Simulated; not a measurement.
PBE against PBE0 for WF4. Each level is taken at its own relaxed geometries (where no basis is named, def2-TZVP with def2 ECPs; DFT functionals carry a dispersion term only where D3 is named).

The structure compared is the lowest at PBE0 among those that both levels reach and that pass the checks made (modes over 15 cm⁻¹, clear bonding, no singlet with degenerate open orbitals and, where defined, T1 under 0.022 for singlets or 0.03 for open shells and <S²> within 0.1 of the pure value). Its geometry at PBE0:

```xyz
5

W      0.0000     0.0001    -0.0014
F      1.7983    -0.0180    -0.3209
F      0.0112     1.8043     0.2790
F     -1.8032     0.0081    -0.2926
F     -0.0063    -1.7945     0.3358
```
Charge 0, spin multiplicity 1.

```csv
quantity,PBE,B3LYP (VWN5),PBE0,PBE − PBE0
mean F–W bond of the singlet (Å),1.842,1.838,1.826,+0.016
highest mode of the singlet (cm⁻¹),723,740,727,-4
harmonic zero-point energy of the singlet (kcal/mol),5.31,5.42,5.09,+0.22
```

From some starts the two end differently, for example:
- multiplicity 3: PBE gives same bonds, four-coordinate with largest angles of 159° and 159° (D2 minimum); PBE0 gives same bonds, four-coordinate with largest angles of 169° and 150° (C2v minimum, +8.0 kcal/mol above the structure compared).

Open shells are unrestricted. Singlets are unrestricted at PBE, B3LYP (VWN5), PBE0. The PBE0 singlet is slightly spin-broken (<S²> = 0.05), which can soften its modes and lower its zero-point energy, so the differences in those two rows need not be those between closed-shell solutions. Only some starts were tried; other isomers or loose complexes may lie lower. Modes are matched by rank, not by symmetry. The multiplicity alone is fixed; the levels may sit in different spatial states. 

PBE0 is itself an approximate functional, so these are differences between two approximations. Differences are taken before rounding.
Like structures have the same bonds, angles within 12° and torsions within 30°; open shells and d-metal species must also agree within 0.045 Å and 12 % in the top mode, and such a diatomic may not be both longer by over 0.015 Å and stiffer by over 3 % at one level, to screen out the grossest mismatches of electronic state.
Spin–orbit coupling is left out, which matters for heavy atoms.
Bonds are judged by distance (1.2 times the sum of covalent radii, 1.32 for bridging hydrogen, 1.5 where pieces are held stiffly; atoms across a flat four-ring of two O, N, S or halogen bridges, and doubly bridged s-block atoms, are not joined).
